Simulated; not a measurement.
`[F][ZnH]` + `BNC` → `B[N](C)[ZnH]` + H–F  (ligand exchange at a Zn–F bond)

Isolated molecules relaxed with PBE0-D4/def2-TZVP; ΔE leaves out vibrations. CBS: MP2 limit from def2 TZ/QZ plus the TZ coupled-cluster correction, frozen cores. This one scheme is used for every species. DFT in def2-TZVPP. B3LYP here is the variant with VWN-RPA as its local correlation; programs differ in this. Scalar relativity is left out up to krypton.

Question: Is it downhill or uphill in electronic energy at CCSD(T)/CBS, and by how much? (Best estimate.)

Answer: the program gave: Uphill: ΔE = +0.69 eV.

Question: What do these levels give: B3LYP-D4, ωB97M-V, B2PLYP, r2SCAN, MP2/CBS(def2), CCSD/CBS(def2)? (Best estimate.)

Answer: the program gave: B3LYP-D4 0.78, ωB97M-V 0.76, B2PLYP 0.78, r2SCAN 0.77, MP2/CBS(def2) 0.64, CCSD/CBS(def2) 0.74 eV.

Largest T1 diagnostic among the species: 0.018.

In def2-TZVPP, CCSD(T) changes the Hartree–Fock value by −0.33 eV (the triples alone add −0.05 eV) and MP2 changes it by −0.38 eV. The D4 term adds −0.09 eV with B3LYP and −0.05 eV with PBE0; it sums over pairs of atoms, weighted by their polarisabilities, and B3LYP, whose exchange is more repulsive, gets the larger term.

Wall times of runs on species here (2 to 10 atoms): PBE0-D4/def2-TZVPP single point (4 runs), 0.15 to 2.2 s each; PBE0-D4/def2-TZVP vibrational analysis (3 runs), 1.2 to 28 s each. They ran on 2 to 4 threads of various AMD EPYC and Arm Neoverse processors (where recorded). Some hosts were shared, so the times are rough. The program was a development build.
